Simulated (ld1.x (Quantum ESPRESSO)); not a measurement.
**What one change does to a pseudopotential (Np, ultrasoft)**

```
Element                 : Np (Z = 93)
Generator               : ld1.x (Quantum ESPRESSO) 7.5
Type                    : ultrasoft
Functional              : PBE
Relativity              : scalar-relativistic
Frozen core             : [Xe] 4f14 5d10
Valence charge          : 15
Reference configuration : 5f4 6s2 6p6 6d1 7s2 7p0
Partial waves           : 6s (bound): rcut 1.80, rcutus 2.50 bohr; 7s (bound): rcut 1.80, rcutus 2.50 bohr; 6p (bound): rcut 2.30, rcutus 2.85 bohr; 7p (bound, empty): rcut 2.30, rcutus 2.85 bohr; 6d (bound): rcut 2.45, rcutus 3.00 bohr; 6d channel at 3.45 Ry: rcut 2.45, rcutus 3.00 bohr; 5f (bound): rcut 1.05, rcutus 1.15 bohr; 5f channel at 0.8 Ry: rcut 1.05, rcutus 1.15 bohr
Local potential         : all-electron potential smoothed inside 2.80 bohr (lloc = -2)
Core correction         : Bessel-smoothed model core, default radius (core density twice the valence density)
Augmentation charge     : PSQ, radius 0.95 bohr
```

All-electron outer shells of the reference configuration (PBE, scalar-relativistic, ld1.x):

```csv
shell,level (eV),outermost node (bohr),outermost maximum (bohr)
5p,-217.36,0.40,0.69
5d,-104.66,0.42,0.78
6s,-49.96,0.76,1.32
6p,-23.99,0.87,1.58
7s,-4.30,1.71,3.42
5f,-4.27,0.43,1.02
6d,-2.26,1.05,2.35
7p,-1.14,2.17,4.92
```

Change: wave 5f channel at 0.8 Ry: rcut 1.05, rcutus 1.15 bohr becomes 5f channel at 3.83 Ry: rcut 1.05, rcutus 1.15 bohr.

Cutoffs: the cutoffs (Ry, on a coarse ladder) from which the occupation-weighted sum of valence levels, in a spherical-Bessel basis at the reference potential, stays within 10 and 1 mRy of its value at 400 Ry; they do not see the model core or the augmentation charge, which bear on the density cutoff. Errors are all-electron minus pseudo energies relative to the spin-unpolarised reference configuration.

Problem. What does the change do?

Solution. The potential gets neither clearly harder nor softer (100 Ry and 180 Ry → 100 Ry and 180 Ry); of the 7 tests that both files solve, the error grows in 1 and shrinks in 0 by more than 15 % and 0.3 meV (median size 7.3 → 9.6 meV); neither file shows a bound ghost.

| quantity | base | changed |
| --- | --- | --- |
| cutoff, loose | 100 Ry | 100 Ry |
| cutoff, tight | 180 Ry | 180 Ry |
| bound ghosts | none | none |
| error for 5f4 6s2 6p6 6d1 7s1 7p0, meV [ΔE 6.82 eV] | -4.6 | -4.6 |
| error for 5f4 6s2 6p6 6d1 7s0 7p0, meV [ΔE 19.07 eV] | -15 | -15 |
| error for 5f4 6s2 6p6 6d0 7s0 7p0, meV [ΔE 37.42 eV] | -31 | -31 |
| error for 5f4 6s2 6p6 6d1 7s0 7p1, meV [ΔE 10.94 eV] | -9.5 | -9.6 |
| error for 5f4 6s2 6p6 6d1 7s0 7p2, meV [ΔE 6.76 eV] | -7.3 | -7.2 |
| error for 5f4 6s2 6p6 6d1 7s1.5 7p0, meV [ΔE 2.77 eV] | -1.8 | -1.8 |
| error for 5f3 6s2 6p6 6d1 7s2 7p0, meV [ΔE 9.60 eV] | -5.5 | -10 |
| s: phases at 3.23 bohr within 0.05 rad from the reference energy up to (Ry; the scan ends near 5) | 4.6 | 4.6 |
| p: phases at 3.23 bohr within 0.05 rad from the reference energy up to (Ry; the scan ends near 5) | 3.8 | 3.8 |
| d: phases at 3.23 bohr within 0.05 rad from the reference energy up to (Ry; the scan ends near 5) | to the end of the scan | to the end of the scan |
| f: phases at 3.23 bohr within 0.05 rad from the reference energy up to (Ry; the scan ends near 5) | to the end of the scan | to the end of the scan |
| lowest overlap eigenvalue by channel | s 0.07, p 0.08, d 0.86, f 1.00 | s 0.07, p 0.08, d 0.86, f 1.00 |

Of two timed runs behind this, the shorter needed 2.5 s of wall time and the longer 3.7 s, on one thread (processor not recorded).
